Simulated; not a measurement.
The numbers below are computed, except where a source is named.
Rn XXXI, configuration [Kr] 4d10 4f10 (the NIST ground configuration).

Level of theory: non-relativistic Kohn-Sham, LB94 model potential, spin-polarised, spherical densities, point nucleus; open shells are filled with parallel spins first (spin-orbit coupling, left out, can overturn this in heavy ions); relativity is left out, which matters for an element this heavy (a radial shooting solver on a logarithmic mesh with Libxc functionals).

Energy parts (hartree):
kinetic: 21464.0291
electron-nucleus: -48978.4876
Hartree: 6425.7550
(The LB94 potential has no energy functional, so no total or exchange-correlation energy is given.)

Orbitals (lengths in bohr, moments of r in powers of bohr):
| orbital | occ. | eigenvalue (hartree) | <r> | <r^4> | <1/r> | <r^2> |
|---|---|---|---|---|---|---|
| 1s down | 1 | -3250.472 | 0.01758 | 4.288e-07 | 85.49 | 0.0004128 |
| 1s up | 1 | -3250.471 | 0.01758 | 4.288e-07 | 85.49 | 0.0004128 |
| 2s down | 1 | -584.2078 | 0.07374 | 0.00006779 | 20.21 | 0.006368 |
| 2s up | 1 | -584.1993 | 0.07374 | 0.00006779 | 20.21 | 0.006368 |
| 2p down | 3 | -565.2874 | 0.06221 | 0.00004214 | 20.27 | 0.004681 |
| 2p up | 3 | -565.2813 | 0.06221 | 0.00004214 | 20.27 | 0.004681 |
| 3s up | 1 | -169.0116 | 0.1842 | 0.002202 | 7.923 | 0.03859 |
| 3s down | 1 | -168.9571 | 0.1841 | 0.002196 | 7.928 | 0.03855 |
| 3p up | 3 | -159.8581 | 0.1749 | 0.001921 | 7.889 | 0.03531 |
| 3p down | 3 | -159.8145 | 0.1748 | 0.001916 | 7.893 | 0.03526 |
| 3d up | 5 | -142.7323 | 0.1520 | 0.001244 | 7.832 | 0.02688 |
| 3d down | 5 | -142.7131 | 0.1519 | 0.001239 | 7.835 | 0.02685 |
| 4s up | 1 | -64.16089 | 0.3897 | 0.04075 | 3.622 | 0.1704 |
| 4s down | 1 | -63.94557 | 0.3901 | 0.04093 | 3.616 | 0.1708 |
| 4p up | 3 | -60.01852 | 0.3888 | 0.04168 | 3.556 | 0.1708 |
| 4p down | 3 | -59.80236 | 0.3893 | 0.04188 | 3.550 | 0.1712 |
| 4d up | 5 | -52.36322 | 0.3835 | 0.04242 | 3.425 | 0.1683 |
| 4d down | 5 | -52.14504 | 0.3840 | 0.04268 | 3.420 | 0.1688 |
| 4f up | 7 | -42.02090 | 0.3644 | 0.03915 | 3.219 | 0.1531 |
| 4f down | 3 | -41.81238 | 0.3648 | 0.03945 | 3.218 | 0.1535 |

The highest occupied level is 4f down at -1137.8 eV. Summed over all electrons, <r^2> = 5.184 bohr^2, which gives a Langevin (diamagnetic) susceptibility term of -4.11 x 10^-6 cm^3/mol. For comparison, the ionisation energy in NIST's Atomic Spectra Database is 1110 eV (theoretical). In exact Kohn-Sham theory the highest level is minus the ionisation energy, but local and semilocal functionals leave it too shallow, through self-interaction and a potential that decays too fast; potentials with the right tail come closer. The electron density at the nucleus is 4.577e+05 e/bohr^3. Spin moment in Bohr magnetons: 4. The density falls to 0.001 e/bohr^3 at r = 1.17 bohr.

The run behind this needed 0.23 s of wall time on one thread (processor not recorded).
